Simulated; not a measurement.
Gas-phase electronic energies from the program, PBE0-D4/def2-TZVP geometries. CBS: MP2 limit from def2 TZ/QZ plus the TZ coupled-cluster correction, frozen cores. DFT in def2-TZVPP. One conformer a species, not always the lowest.

`CBNBN` + `C=C(C)F` → `C=C(F)BC` + `CNBN`  (formal exchange of groups at a B–N bond)

`CBNBN`:

```xyz
13

C     0.749   -2.151    0.257
B     0.270   -0.666    0.385
N    -0.127    0.104   -0.723
B    -0.587    1.475   -0.763
N    -0.703    2.257    0.386
H     1.766   -2.257    0.650
H     0.737   -2.544   -0.763
H     0.129   -2.805    0.881
H     0.236   -0.147    1.472
H    -0.089   -0.354   -1.622
H    -0.878    1.957   -1.822
H    -0.479    1.923    1.308
H    -1.024    3.207    0.354
```

`C=C(C)F`:

Z-matrix (Å, degrees):
```
C
C 1 1.480
H 1 1.093 2 110.3
H 1 1.093 2 110.3 3 118.5
H 1 1.089 2 110.7 3 -120.7
F 2 1.347 1 111.9 3 -59.2
C 2 1.321 1 128.8 3 120.8
H 7 1.082 2 120.9 1 180.0
H 7 1.080 2 120.0 1 -0.0
```

`C=C(F)BC`:

```xyz
11

C     1.372    1.124   -0.081
C     0.056    1.189    0.109
F    -0.487    2.414    0.304
B    -0.926   -0.009    0.133
C    -0.489   -1.485   -0.079
H     1.841    0.163   -0.239
H     1.996    2.011   -0.082
H    -2.083    0.239    0.325
H    -0.813   -2.085    0.780
H    -1.042   -1.902   -0.929
H     0.575   -1.661   -0.241
```

`CNBN`:

```xyz
11

C     0.784    1.172   -1.010
N     0.545    0.080   -0.103
B    -0.716   -0.358    0.341
N    -0.884   -1.438    1.234
H     1.386    1.966   -0.554
H     1.293    0.848   -1.925
H    -0.173    1.608   -1.301
H     1.382   -0.381    0.216
H    -1.693    0.215   -0.059
H    -0.132   -1.978    1.623
H    -1.792   -1.735    1.538
```

```json
{"level": "PBE-D4", "ΔE (kJ/mol)": "154.7"}
{"level": "ωB97M-V", "ΔE (kJ/mol)": "161.2"}
{"level": "r2SCAN0", "ΔE (kJ/mol)": "163.5"}
{"level": "LC-ωPBE", "ΔE (kJ/mol)": "161.1"}
{"level": "HF/def2-SVP", "ΔE (kJ/mol)": "162.3"}
{"level": "MP2/def2-SVP", "ΔE (kJ/mol)": "172.8"}
{"level": "HF/def2-TZVPP", "ΔE (kJ/mol)": "160.3"}
{"level": "CCSD(T)/def2-TZVPP", "ΔE (kJ/mol)": "161.8"}
```

**Question.** What does CCSD(T)/CBS give? (An estimate is asked.)

**Answer.** The calculation gave: +161.4 kJ/mol. The listed levels differ from it by -6.7, -0.2, 2.1, -0.3, 0.9, 11.4, -1.1, 0.4 kJ/mol.

Largest T1 diagnostic among the species: 0.012.

From BLYP to BHLYP (50 % exact exchange), in def2-TZVPP and without D4, ΔE moves by +8.2 kJ/mol. Leaving LDA and LC-ωPBE aside and taking each functional with its dispersion term where it has one, the values, not all of them listed here, spread over 10.9 kJ/mol, from revPBE-D4 to r2SCAN0-D4. LDA lies +8.0 kJ/mol from PBE without D4. At CCSD(T), def2-SVP lies +7.1 kJ/mol from the extrapolated value and def2-TZVPP +0.5 kJ/mol.

CCSD(T)/CBS has its own doubt, a few kJ/mol and more with outer-core shells, so smaller differences from it don't rank the levels.

Wall times of runs on species here (9 to 13 atoms): revPBE-D4/def2-TZVPP single point (4 runs), 0.95 to 2.8 s each; PBE0-D4/def2-TZVPP single point (4 runs), 1.1 to 3.3 s each; CCSD(T)/def2-SVP single point (4 runs), 1.6 to 4.6 s each; B97M-V/def2-TZVPP single point (4 runs), 3 to 13 s each; PBE0-D4/def2-TZVP relaxation (4 runs), 9 to 24 s each; CCSD(T)/def2-TZVPP single point (4 runs), 29 s to 2.5 min each. They ran on 2 to 4 threads of Arm Neoverse V1 or Intel Xeon 6975P-C (where recorded). Some hosts were shared, and the program was a development build.
